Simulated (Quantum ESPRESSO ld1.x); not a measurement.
Results of a calculation; reference values are marked as such.
The promethium ion Pm+, 60 electrons, occupied as [Xe] 4f5 6s1.

Level of theory: scalar-relativistic Kohn-Sham, LDA (Slater exchange, Perdew-Zunger correlation), spin-unpolarised, spherical densities, point nucleus (ld1.x of Quantum ESPRESSO 7.5).

Energy parts (Ry):
total: -20026.590
kinetic: 21356.558
electron-nucleus: -48683.336
Hartree: 7743.008
exchange-correlation: -442.819

Orbitals (lengths in bohr, moments of r in powers of bohr; <r^-3> diverges for s and p1/2):
[
 {"orbital": "1s", "occ.": "2", "eigenvalue (Ry)": "-3306.43", "<1/r>": "67.37", "<r>": "0.02320", "<r^-3>": "-"},
 {"orbital": "2s", "occ.": "2", "eigenvalue (Ry)": "-538.037", "<1/r>": "15.58", "<r>": "0.09903", "<r^-3>": "-"},
 {"orbital": "2p", "occ.": "6", "eigenvalue (Ry)": "-480.749", "<1/r>": "14.66", "<r>": "0.08713", "<r^-3>": "9569"},
 {"orbital": "3s", "occ.": "2", "eigenvalue (Ry)": "-117.636", "<1/r>": "5.688", "<r>": "0.2608", "<r^-3>": "-"},
 {"orbital": "3p", "occ.": "6", "eigenvalue (Ry)": "-99.6470", "<1/r>": "5.371", "<r>": "0.2590", "<r^-3>": "1963"},
 {"orbital": "3d", "occ.": "10", "eigenvalue (Ry)": "-74.9336", "<1/r>": "5.099", "<r>": "0.2363", "<r^-3>": "267.5"},
 {"orbital": "4s", "occ.": "2", "eigenvalue (Ry)": "-23.7106", "<1/r>": "2.389", "<r>": "0.5932", "<r^-3>": "-"},
 {"orbital": "4p", "occ.": "6", "eigenvalue (Ry)": "-17.8038", "<1/r>": "2.199", "<r>": "0.6282", "<r^-3>": "432.0"},
 {"orbital": "4d", "occ.": "10", "eigenvalue (Ry)": "-9.46027", "<1/r>": "1.925", "<r>": "0.6887", "<r^-3>": "48.58"},
 {"orbital": "5s", "occ.": "2", "eigenvalue (Ry)": "-3.53767", "<1/r>": "0.9213", "<r>": "1.438", "<r^-3>": "-"},
 {"orbital": "5p", "occ.": "6", "eigenvalue (Ry)": "-2.12239", "<1/r>": "0.7735", "<r>": "1.690", "<r^-3>": "57.93"},
 {"orbital": "6s", "occ.": "1", "eigenvalue (Ry)": "-0.62989", "<1/r>": "0.3218", "<r>": "3.912", "<r^-3>": "-"},
 {"orbital": "4f", "occ.": "5", "eigenvalue (Ry)": "-0.61916", "<1/r>": "1.307", "<r>": "1.051", "<r^-3>": "5.531"}
]

The highest occupied level is 4f at -8.424 eV. Summed over all electrons, <r^2> = 59.33 bohr^2, which gives a Langevin (diamagnetic) susceptibility term of -47 x 10^-6 cm^3/mol.

Cost: the calculation behind this took 1.5 s (wall time) on one thread (processor not recorded).
